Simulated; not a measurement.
Polarisability of the mendelevium ion Md3+, [Rn] 5f12, at imaginary frequency. All-electron calculation, non-relativistic Kohn-Sham, LDA (Slater exchange, Perdew-Wang correlation), spin-polarised, spherical densities, point nucleus; open shells are filled with parallel spins first (spin-orbit coupling, left out, can overturn this in heavy ions); relativity is left out, which matters for an element this heavy. Program: a radial shooting solver on a logarithmic mesh with Libxc functionals. Response by self-consistent Sternheimer equations with the Hartree and adiabatic LDA kernel.

w (hartree)  alpha1(iw) (bohr^3)
0.00266                    6.483
0.0143                     6.482
0.0360                     6.477
0.0697                     6.463
0.118                      6.425
0.186                      6.342
0.280                      6.174
0.413                      5.855
0.605                      5.300
0.892                      4.441
1.35                       3.326
2.12                       2.163
3.59                       1.177
6.94                      0.4801
17.5                      0.1125

Static values: alpha1 = 6.483 bohr^3 (0.9607 angstrom^3; uncoupled 12.99). C6 = 45.87, triple-dipole C9 = 209.2 atomic units. One-pole (London) frequency 4 C6 / (3 alpha1^2) = 1.455 hartree, against 1.625 for minus the highest occupied eigenvalue. The dipole shielding factor is 0.971, as the force sum rule N/Z = 0.970 demands.

The run behind this needed 3.9 s of wall time on one thread (processor not recorded).
